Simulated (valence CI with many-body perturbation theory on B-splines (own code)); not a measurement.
The numbers below are computed, except where a source is named.
**Ds XLVII: magnetic and hyperfine properties of the levels**

Method: valence CI with perturbative core correlation (CI+MBPT): four valence electrons over a frozen Dirac-Fock core [Kr] 4d10 4f14, radial functions for each j: 11 s, 11 p, 9 d, 7 f, 5 g, 2 h, 1 i, with the one-electron correlation potential Σ1 (screened to all orders), the two-electron term Σ2, the three-electron term Σ3, Breit, model QED; selected single and double excitations, second order for the rest (own B-spline code, finite nucleus).

No measured spectrum was set against this ion. As an estimate, large intervals hold to a few tenths of a per cent, small ones and those within an open d or f shell to about a per cent. The list stops below the first excitations out of the core. The start configuration was taken from a lighter ion of the sequence.

A/g_I is the dipole constant over the nuclear g factor μ/I (μ in nuclear magnetons, uniformly magnetised nucleus), B/Q the quadrupole constant per barn. Both hold the static response of the core; the bare values leave it out. Large factors of s and p1/2 electrons are usually good to 5 to 10 %; those of open d and f shells near neutrality can be off by tens of per cent, and small factors of p3/2, d and f electrons come from cancelling terms and can be off by a factor of two or in sign, in half-filled shells by more. B is blank for J = 1/2, where it vanishes, and for nearly pure S terms. Energies count from the lowest level. Levels with J = 0 are left out.

Levels are named by their leading jj configuration (3d3/2^4 stands for four electrons in 3d with j = 3/2), which in mixed levels can hold well under half, so a name can repeat and another be missing.

```csv
Level,E (cm⁻¹),g,A/g_I (MHz),A/g_I bare,B/Q (MHz/b),B/Q bare
(5s^2 5p1/2 5p3/2) J=1,1896900,1.497,-455000,-443000,93500,89600
(5s^2 5p1/2 5p3/2) J=2,1924200,1.166,600000,578000,176000,168000
(5s 5p1/2^2 5p3/2) J=2,2764400,1.517,1370000,1320000,179000,171000
(5s 5p1/2^2 5p3/2) J=1,2856900,1.129,-1210000,-1170000,107000,103000
```

Time and hardware: the run behind this took 2.2 min on one thread of Intel Xeon Platinum 8259CL (Skylake/Cascade Lake). The host was shared, so the time is rough.
